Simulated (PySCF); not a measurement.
Ligand exchange on a metal centre used in film growth or etching (Ti CH3-Br). Isolated molecules, 0 K electronic values unless said otherwise. One relaxed conformer stands for each flexible species; it need not be the lowest.

Level of theory: B3LYP-D3(BJ)/def2-TZVP // PBE-D3(BJ)/def2-SVP run with PySCF 2.14.0. B3LYP has the VWN-RPA correlation part, as in Gaussian. 

| species | charge on the central atom (Mulliken) (e) | HOMO (eV) |
|---|---|---|
| 0 of 4 CH3 replaced by Br | 1.26 | ? |
| 1 of 4 CH3 replaced by Br ([Ti(CH3)3(Br)]) | 1.11 | -7.75 |
| 2 of 4 CH3 replaced by Br | 1.01 | -8.19 |
| 3 of 4 CH3 replaced by Br ([Ti(CH3)(Br)3]) | ? | -8.31 |
| 4 of 4 CH3 replaced by Br | 0.95 | -8.50 |

Problem. Some entries are withheld; supply them.

Solution. 
- 0 of 4 CH3 replaced by Br, HOMO (eV): -7.28
- 3 of 4 CH3 replaced by Br ([Ti(CH3)(Br)3]), charge on the central atom (Mulliken) (e): 0.96
